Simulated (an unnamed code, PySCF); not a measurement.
H₆Cl₂GeSi₂ (SMILES [SiH3][Ge]([SiH3])([Cl])[Cl]), singlet, geometry from GFN2-xTB. Base run: PySCF with CASSCF(2,4)/STO-3G.

Here is a job for PySCF.
```python
from pyscf import gto, scf, mcscf
import numpy

mol = gto.M(
    atom='''
Si    1.98227459    1.47686179   -0.03733688
Ge   -0.01435846    0.10888054    0.04161753
Si   -2.25358394    0.58563558    0.83154895
Cl    0.58429130   -1.70700417    1.09396796
Cl   -0.27655717   -0.63246389   -1.99430648
H     1.69563567    2.66560636   -0.84108769
H     3.10707817    0.74581723   -0.61652450
H     2.30998899    1.89348665    1.32654089
H    -3.11472567   -0.59093002    0.73512268
H    -2.80639020    1.67457699    0.02577494
H    -2.16526553    1.02325983    2.22519890
''',
    basis='sto-3g',
    verbose=4,
)

mf = scf.RHF(mol)
mf.kernel()
mc = mcscf.CASSCF(mf, 4, 2)
mc.fix_spin_(ss=0.0)
mc.kernel()
occ = numpy.linalg.eigvalsh(mc.fcisolver.make_rdm1(mc.ci, mc.ncas, mc.nelecas))[::-1]
ss = mc.fcisolver.spin_square(mc.ci, mc.ncas, mc.nelecas)[0]
print('natural occupations', occ.round(4), ' <S^2>', round(ss, 4))
```

Programs used: unnamed code, PySCF; a row that names a program was run with it.

Each row names what was changed in the base input (with any setting that the change needs).

```json
[
 {"change": "base", "ΔE vs base (mEh)": "0.000", "natural occupations": "1.99 0.01 0.00 0.00", "<S^2> of the state": "0.00"},
 {"change": "code = unnamed", "ΔE vs base (mEh)": "-11.919", "natural occupations": "-", "<S^2> of the state": "-"},
 {"change": "active space = 8 electrons, 9 orbitals", "ΔE vs base (mEh)": "-44.138", "natural occupations": "1.98 1.98 1.98 1.97 0.03 0.02 0.02 0.01 0.00", "<S^2> of the state": "0.00"},
 {"change": "correction = SC-NEVPT2", "ΔE vs base (mEh)": "-118.1", "natural occupations": "1.99 0.01 0.00 0.00", "<S^2> of the state": "0.00"},
 {"change": "state_average = 2 states", "ΔE vs base (mEh)": "?", "natural occupations": "-", "<S^2> of the state": "-"},
 {"change": "active space = 4 electrons, 3 orbitals", "ΔE vs base (mEh)": "-4.606", "natural occupations": "2.00 1.98 0.02", "<S^2> of the state": "0.00"},
 {"change": "code = unnamed; correction = SC-NEVPT2, all electrons", "ΔE vs base (mEh)": "?", "natural occupations": "-", "<S^2> of the state": "-"},
 {"change": "solver = newton", "ΔE vs base (mEh)": "0.000", "natural occupations": "1.99 0.01 0.00 0.00", "<S^2> of the state": "0.00"},
 {"change": "fix_spin_ = off", "ΔE vs base (mEh)": "0.000", "natural occupations": "1.99 0.01 0.00 0.00", "<S^2> of the state": "0.00"},
 {"change": "orbitals = fixed (CASCI); correction = SC-NEVPT2", "ΔE vs base (mEh)": "-115.5", "natural occupations": "2.00 0.00 0.00 0.00", "<S^2> of the state": "0.00"},
 {"change": "active space = 8 electrons, 7 orbitals", "ΔE vs base (mEh)": "?", "natural occupations": "?", "<S^2> of the state": "0.00"}
]
```

Question: Some entries are withheld; supply them.

Answer: 
- state_average = 2 states, ΔE vs base (mEh): 1.638
- code = unnamed; correction = SC-NEVPT2, all electrons, ΔE vs base (mEh): -120.2
- active space = 8 electrons, 7 orbitals, ΔE vs base (mEh): -26.238
- active space = 8 electrons, 7 orbitals, natural occupations: 2.00 1.99 1.98 1.98 0.02 0.02 0.02

Active orbitals are taken around the Fermi level unless the row says otherwise; CASSCF can end in different local minima, and two programs can end on different orbitals. State-averaged rows give the lowest state.
